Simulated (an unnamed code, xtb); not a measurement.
C4H9BO2: which of two isomers lies lower

We compare a, `C[C@@H]1C[C@H]1B(O)O`, a singlet, with b, `CCB1OCCO1`, a singlet. Both are isolated molecules in the gas phase, relaxed with r2SCAN-D4/def2-SVP; each stands in its lowest conformer found.

Quicker runs give these differences E(b) − E(a): GFN2-xTB −0.418 eV; HF/STO-3G −1.913 eV (at GFN2-xTB geometries); r2SCAN-D4/def2-SVP//GFN2-xTB +0.032 eV.

**Question.** Estimate E(b) − E(a) at the level CCSD(T)/def2-SVP + ΔMP2/def2-TZVPP.

**Answer.** Calculated at CCSD(T)/def2-SVP + ΔMP2/def2-TZVPP: E(b) − E(a) = +0.080 eV, so structure a lies lower.

Level by level:

| level | geometry | E(b) − E(a) (eV) | departure from the last row (eV) | job, with rough time for the two |
| --- | --- | --- | --- | --- |
| GFN2-xTB | GFN2-xTB | −0.418 | −0.498 | optimisation |
| HF/STO-3G | GFN2-xTB | −1.913 | −1.993 | single point, 0.34 s |
| r2SCAN-D4/def2-SVP//GFN2-xTB | GFN2-xTB | +0.032 | −0.047 | single point, 4 s |
| r2SCAN-D4/def2-SVP | r2SCAN-D4/def2-SVP | +0.025 | −0.054 | optimisation, 77 s |
| HF/def2-SVP | r2SCAN-D4/def2-SVP | −0.099 | −0.179 | part of the CCSD(T) run |
| MP2/def2-SVP | r2SCAN-D4/def2-SVP | +0.238 | +0.158 | part of the CCSD(T) run |
| CCSD(T)/def2-SVP | r2SCAN-D4/def2-SVP | +0.060 | −0.019 | single point |
| CCSD(T)/def2-SVP + ΔMP2/def2-TZVPP | r2SCAN-D4/def2-SVP | +0.080 |  | single point, 89 s |

As drawn, b has 2 C–O, 2 C–H in place of 2 C–C, 2 O–H. Structure a has a 3-membered ring, b a 5-membered ring.

GFN2-xTB, HF/STO-3G, HF/def2-SVP put the two in the other order. The largest departure from CCSD(T)/def2-SVP + ΔMP2/def2-TZVPP is that of HF/STO-3G, 1.993 eV. A small imaginary or near-zero mode remains, so no thermal terms are given. The last row adds to CCSD(T) the change of the MP2 difference between the two basis sets, here +0.019 eV.

The correlated steps freeze 7 core orbitals. Codes used: unnamed code, xtb 6.7.1; the last row on 4 threads of Arm Neoverse V1 on a shared host.
